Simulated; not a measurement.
Reaction (formal exchange of groups at a B–Si bond): `OBB[SiH3]` + CH₄ → `CBBO` + SiH₄

Calculated with an electronic-structure code (gas phase, PBE0-D4/def2-TZVP geometries, no zero-point term in ΔE). CBS: MP2 limit from def2 TZ/QZ plus the TZ coupled-cluster correction, frozen cores. This one scheme is used for every species. Functionals use def2-TZVPP. One conformer a species, not always the lowest.

Question: Is it downhill or uphill in electronic energy at CCSD(T)/CBS, and by how much? (Best estimate.)

Answer: the program gave: Nearly level: ΔE = -0.03 eV.

Question: What do these levels give: r2SCAN0-D4, HF/def2-SVP, MP2/def2-SVP, CCSD/def2-SVP, SCS-MP2/def2-QZVPP, CCSD/CBS(def2)? (Estimate.)

Answer: The calculation gave: r2SCAN0-D4 -0.02, HF/def2-SVP -0.09, MP2/def2-SVP -0.09, CCSD/def2-SVP -0.05, SCS-MP2/def2-QZVPP -0.08, CCSD/CBS(def2) -0.04 eV.

Question: What do rigid-rotor, harmonic-oscillator terms from PBE0-D4/def2-TZVP frequencies (298.15 K, 1 bar) make of the CCSD(T)/CBS value? (Estimate.)

Answer: Computed: ΔZPE = -0.04 eV, ΔH = -0.09 eV, ΔS = -4 J/(mol·K), ΔG = -0.08 eV.

Largest T1 diagnostic among the species: 0.014.

From BLYP to BHLYP (50 % exact exchange), in def2-TZVPP and without D4, ΔE moves by −0.04 eV. Leaving LDA and LC-ωPBE aside and taking each functional with its dispersion term where it has one, the values, not all of them listed here, spread over 0.12 eV, from ωB97M-V to B97M-V. LDA lies −0.04 eV from PBE without D4.

Wall times of runs on species here (5 to 10 atoms): PBE0-D4/def2-TZVPP single point (4 runs), 0.25 to 3.1 s each; LC-wPBE/def2-TZVPP single point (2 runs), 2.4 to 3.2 s each; PBE0-D4/def2-TZVP relaxation (4 runs), 0.85 s to 1.9 min each; PBE0-D4/def2-TZVP vibrational analysis (4 runs), 1.7 s to 2.2 min each. They ran on 2 threads of Arm Neoverse V1 or Arm Neoverse V2 (where recorded). Some hosts were shared, so the times are rough. The program was a development build.
